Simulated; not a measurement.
Program: an electronic-structure code.

Input file:

```yaml
crystal:
  periodic: [false, false, false]
  atoms:
    - { symbol: C, position_ang: [-1.199815, 0.69204, -1.06583] }
    - { symbol: B, position_ang: [-0.130703, 0.077841, -0.114052] }
    - { symbol: "N", position_ang: [0.339258, -1.162272, 0.275725] }
    - { symbol: Si, position_ang: [1.317972, 0.003517, 1.193159] }
    - { symbol: H, position_ang: [-1.89298, 1.335701, -0.499937] }
    - { symbol: H, position_ang: [-0.715487, 1.3452, -1.810406] }
    - { symbol: H, position_ang: [-1.787687, -0.070858, -1.600704] }
    - { symbol: H, position_ang: [0.143685, -2.137709, 0.071809] }
    - { symbol: H, position_ang: [1.147205, -0.066695, 2.677142] }
    - { symbol: H, position_ang: [2.778561, -0.016764, 0.873105] }
basis:
  gaussian: { orbitals: def2-SVP }
hamiltonian:
  xc: pbe0
neb:
  order_check: false
  images: 9
  f_tol: 0.05
  max_iterations: 8
  initial_path: idpp
  final_atoms:
    - { symbol: C, position_ang: [-1.16899887, 0.68599048, -1.10338226] }
    - { symbol: B, position_ang: [-0.12634609, 0.07742771, -0.11915367] }
    - { symbol: "N", position_ang: [0.14144429, -1.11956046, 0.51816716] }
    - { symbol: Si, position_ang: [1.43393846, -0.02195443, 1.05070462] }
    - { symbol: H, position_ang: [-1.95325929, -0.03056144, -1.39520097] }
    - { symbol: H, position_ang: [-1.65116609, 1.56895783, -0.65286754] }
    - { symbol: H, position_ang: [-0.66615217, 1.04496248, -2.0165067] }
    - { symbol: H, position_ang: [-0.26241269, -2.04992693, 0.56945851] }
    - { symbol: H, position_ang: [1.441749, 0.27127926, 2.51708032] }
    - { symbol: H, position_ang: [2.81121246, -0.4266135, 0.63171152] }
  n_images: 5
```

Run as:

```bash
$ dft run input.yaml --threads 1 --pin off --max-ram 2048MiB --backend cpu --events-out ev --progress --plain --runs-dir out
```

**Question.** Does this input run?

**Answer.** The program refused the input.

```
Error: YAML parse error: error: line 35 column 3: unknown field `n_images`, expected one of images, spring, climbing, order_check, relax_end_points, f_tol, exx_force_gate, max_iterations, max_displacement, density_extrapolation, optimiser, initial_path, freeze_fraction, magnetization_jump, magnetization_bend, levels_near_fermi, parallel_images, constraints, final_atoms
  --> <input>:35:3
   |
33 |     - { symbol: H, position_ang: [1.441749, 0.27127926, 2.51708032]…
34 |     - { symbol: H, position_ang: [2.81121246, -0.4266135, 0.6317115…
35 |   n_images: 5
   |   ^ unknown field `n_images`, expected one of images, spring, climbing, order_check, relax_end_points, f_tol, exx_force_gate, max_iterations, max_displacement, density_extrapolation, optimiser, initial_path, freeze_fraction, magnetization_jump, magnetization_bend, levels_near_fermi, parallel_images, constraints, final_atoms
```

The PBE0/def2-SVP path search behind this (10 atoms in its input) lasted 0.08 s of wall time on one thread of AMD EPYC (Zen 3). The host was shared with other jobs. The program was a development build.
